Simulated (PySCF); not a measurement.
CH₅OSb (SMILES C[O][SbH2]), singlet, at a GFN2-xTB geometry (core potentials on Sb); PBE0/def2-SVP, IEF-PCM(tetrahydrofuran) run with PySCF.

Here is a job for PySCF.
```python
from pyscf import gto, scf, dft, solvent

mol = gto.M(
    atom='''
Sb   -0.389371    0.262694    0.385764
H    -1.479312   -0.569596   -0.647876
H    -0.309289    1.456184   -0.846413
O     1.190996   -0.715131   -0.278058
C     1.329245   -0.929487   -1.650521
H     1.384165    0.013348   -2.203590
H     2.259466   -1.480911   -1.795006
H     0.499440   -1.518467   -2.053464
''',
    basis='def2-svp',
    ecp={'Sb': 'def2-svp'},
    charge=0,
    spin=0,
    verbose=4,
)

mf = dft.RKS(mol)
mf.xc = 'pbe0'
mf = mf.PCM()
mf.with_solvent.method = 'IEF-PCM'
mf.with_solvent.eps = 7.4257
mf.kernel()
```

The log (banner, timings and long lists left out):

```
PySCF version 2.14.0

[INPUT] verbose = 4
[INPUT] num. atoms = 8
[INPUT] num. electrons = 42
[INPUT] charge = 0
[INPUT] spin (= nelec alpha-beta = 2S) = 0
[INPUT] symmetry False subgroup None
[INPUT] Mole.unit = angstrom
[INPUT] Symbol           X                Y                Z      unit          X                Y                Z       unit  Magmom
[INPUT]  1 Sb    -0.389371000000   0.262694000000   0.385764000000 AA   -0.735804550848   0.496419714566   0.728988308717 Bohr   0.0
[INPUT]  2 H     -1.479312000000  -0.569596000000  -0.647876000000 AA   -2.795494532783  -1.076380441648  -1.224308202679 Bohr   0.0
[INPUT]  3 H     -0.309289000000   1.456184000000  -0.846413000000 AA   -0.584471503341   2.751788946974  -1.599488758271 Bohr   0.0
[INPUT]  4 O      1.190996000000  -0.715131000000  -0.278058000000 AA    2.250656255452  -1.351401733186  -0.525453466744 Bohr   0.0
[INPUT]  5 C      1.329245000000  -0.929487000000  -1.650521000000 AA    2.511909002447  -1.756475866344  -3.119032652843 Bohr   0.0
[INPUT]  6 H      1.384165000000   0.013348000000  -2.203590000000 AA    2.615692761209   0.025224064311  -4.164181590830 Bohr   0.0
[INPUT]  7 H      2.259466000000  -1.480911000000  -1.795006000000 AA    4.269771927767  -2.798516204856  -3.392069731951 Bohr   0.0
[INPUT]  8 H      0.499440000000  -1.518467000000  -2.053464000000 AA    0.943804815653  -2.869486759190  -3.880484566654 Bohr   0.0

nuclear repulsion = 139.894953536654
number of shells = 37
number of NR pGTOs = 144
number of NR cGTOs = 79
basis = def2-svp
ecp = {'Sb': 'def2-svp'}

******** <class 'pyscf.solvent._attach_solvent.PCMRKS'> ********
method = PCMRKS
initial guess = minao
damping factor = 0
level_shift factor = 0
DIIS = <class 'pyscf.scf.diis.CDIIS'>
diis_start_cycle = 1
diis_space = 8
diis_damp = 0
SCF conv_tol = 1e-09
SCF conv_tol_grad = None
SCF max_cycles = 50
direct_scf = True
direct_scf_tol = 1e-13
XC library pyscf.dft.libxc version 7.1.2
    S. Lehtola, C. Steigemann, M. J. T. Oliveira, and M. A. L. Marques,  SoftwareX 7, 1–5 (2018)
XC functionals = pbe0
    C. Adamo and V. Barone,  J. Chem. Phys. 110, 6158 (1999)
    M. Ernzerhof and G. E. Scuseria,  J. Chem. Phys. 110, 5029 (1999)
radial grids:
    Treutler-Ahlrichs [JCP 102, 346 (1995); DOI:10.1063/1.469408] (M4) radial grids

becke partition: Becke, JCP 88, 2547 (1988); DOI:10.1063/1.454033
pruning grids: <function nwchem_prune>
grids dens level: 3
symmetrized grids: False
atomic radii adjust function: <function treutler_atomic_radii_adjust>
small_rho_cutoff = 0
******** <class 'pyscf.solvent.pcm.PCM'> (In testing) ********

WARN: PCM is an experimental feature. It is still in testing.
Features and APIs may be changed in the future.

lebedev_order = 29 (302 grids per sphere)
eps = 7.4257
frozen = False
Set gradient conv threshold to 3.16228e-05
Initial guess from minao.
tot grids = 99200
PCM E_diel = -0.211769698432529
Solvent Energy = -0.211769698432529
init E= -331.202032661148
  HOMO = -0.456258559203391  LUMO = -0.41505206121127  gap/eV = 1.12129
PCM E_diel = -0.0767166997953175
Solvent Energy = -0.0767166997953175
cycle= 1 E= -354.873791791254  delta_E= -23.7  |g|= 2.48  |ddm|= 10.2
  HOMO = -0.00457707897228232  LUMO = 0.0627431187890757  gap/eV = 1.83188
PCM E_diel = -0.0294063048299104
Solvent Energy = -0.0294063048299104
cycle= 2 E= -355.302682884768  delta_E= -0.429  |g|= 2.29  |ddm|= 7.44
  HOMO = -0.253551293217892  LUMO = -0.0203465857068288  gap/eV = 6.34582
PCM E_diel = -0.00459584800600574
Solvent Energy = -0.00459584800600574
cycle= 3 E= -356.331716433807  delta_E= -1.03  |g|= 0.182  |ddm|= 3.43
  HOMO = -0.260142409036419  LUMO = -0.0298666433858905  gap/eV = 6.26612
PCM E_diel = -0.00275465989378751
Solvent Energy = -0.00275465989378751
cycle= 4 E= -356.329937925968  delta_E= 0.00178  |g|= 0.22  |ddm|= 0.359
  HOMO = -0.281429793374076  LUMO = -0.0297457657080535  gap/eV = 6.84867
PCM E_diel = -0.00408475881180551
Solvent Energy = -0.00408475881180551
cycle= 5 E= -356.339167583164  delta_E= -0.00923  |g|= 0.0432  |ddm|= 0.184
  HOMO = -0.274260067960292  LUMO = -0.0260733524325083  gap/eV = 6.75350
PCM E_diel = -0.0037175907516643
Solvent Energy = -0.0037175907516643
cycle= 6 E= -356.339541680791  delta_E= -0.000374  |g|= 0.011  |ddm|= 0.0459
  HOMO = -0.27547041546981  LUMO = -0.0256559253921225  gap/eV = 6.79780
PCM E_diel = -0.00380568237409164
Solvent Energy = -0.00380568237409164
cycle= 7 E= -356.339575948318  delta_E= -3.43e-05  |g|= 0.00136  |ddm|= 0.013
  HOMO = -0.275306769838685  LUMO = -0.0256859922748731  gap/eV = 6.79253
PCM E_diel = -0.00380326659774189
Solvent Energy = -0.00380326659774189
cycle= 8 E= -356.33957655958  delta_E= -6.11e-07  |g|= 0.000243  |ddm|= 0.0025
  HOMO = -0.275288512694305  LUMO = -0.0256957307649515  gap/eV = 6.79177
PCM E_diel = -0.00380181528449071
Solvent Energy = -0.00380181528449071
cycle= 9 E= -356.339576581817  delta_E= -2.22e-08  |g|= 4.13e-05  |ddm|= 0.000469
  HOMO = -0.27528200800425  LUMO = -0.0256940759958972  gap/eV = 6.79163
PCM E_diel = -0.00380213878520584
Solvent Energy = -0.00380213878520584
cycle= 10 E= -356.339576582536  delta_E= -7.19e-10  |g|= 6.78e-06  |ddm|= 8.94e-05
  HOMO = -0.27528126923744  LUMO = -0.0256936488791766  gap/eV = 6.79163
PCM E_diel = -0.00380205390914003
Solvent Energy = -0.00380205390914003
Extra cycle  E= -356.339576582546  delta_E= -1.09e-11  |g|= 4.95e-06  |ddm|= 1.66e-05
converged SCF energy = -356.339576582546
```
